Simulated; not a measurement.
Candidate structures and what became of them. C2H8GaN, drawn as CN[CH2][GaH2]. Multiplicity 1 throughout.

Atoms are numbered as in this geometry, which each start damages in one way:

```xyz
12

C     -1.0546     1.0385     0.4172
N     -0.9827    -0.4094     0.3465
C      0.0961    -0.8772    -0.4766
Ga     1.8547    -0.3209     0.1086
H     -2.1045     1.2770     0.7332
H     -0.7747     1.5298    -0.5326
H     -0.3729     1.4598     1.1825
H     -1.8800    -0.7638    -0.0807
H      0.0218    -1.9938    -0.4663
H     -0.1435    -0.5964    -1.5352
H      3.0749    -1.4138    -0.1100
H      2.2656     1.0702     0.4135
```
Charge 0, spin multiplicity 1.

Level of theory: B3LYP (VWN5)/def2-TZVP, restricted as run.

```json
[
 {"": "A", "start": "bond Ga4-H11 stretched by 1.4 A", "first stationary point": "minimum", "final structure": "same bonds", "point group": "C1", "ΔE (kcal/mol)": "14.3"},
 {"": "B", "start": "H5 moved onto Ga4", "first stationary point": "minimum", "final structure": "lost C–H; formed Ga–H (bonds: 1 C–Ga, 4 C–H, 2 C–N, 3 Ga–H, 1 H–N)", "point group": "C1", "ΔE (kcal/mol)": "38.5"},
 {"": "C", "start": "bond C3-H10 stretched by 0.5 A", "first stationary point": "minimum", "final structure": "same bonds", "point group": "C1", "ΔE (kcal/mol)": "14.3"},
 {"": "D", "start": "positions of C1 and Ga4 exchanged", "first stationary point": "minimum", "final structure": "lost C–N, C–H, C–H, C–H …; formed C–C, C–H, C–H, C–H … (bonds: 1 C–C, 4 C–H, 1 C–N, 3 Ga–H, 1 Ga–N, 1 H–N)", "point group": "Cs", "ΔE (kcal/mol)": "0.0"},
 {"": "E", "start": "every atom displaced at random, sigma 0.10 A", "first stationary point": "minimum", "final structure": "same bonds", "point group": "C1", "ΔE (kcal/mol)": "14.3"}
]
```

ΔE is the electronic energy of the final structure above the lowest one found. Bonds are judged by distance (1.2 times the sum of covalent radii, 1.32 for bridging hydrogen, 1.5 where pieces are held stiffly; atoms across a flat four-ring of two O, N, S or halogen bridges, and doubly bridged s-block atoms, are not joined). An optimiser finds the nearest stationary point, so a lower structure may exist.
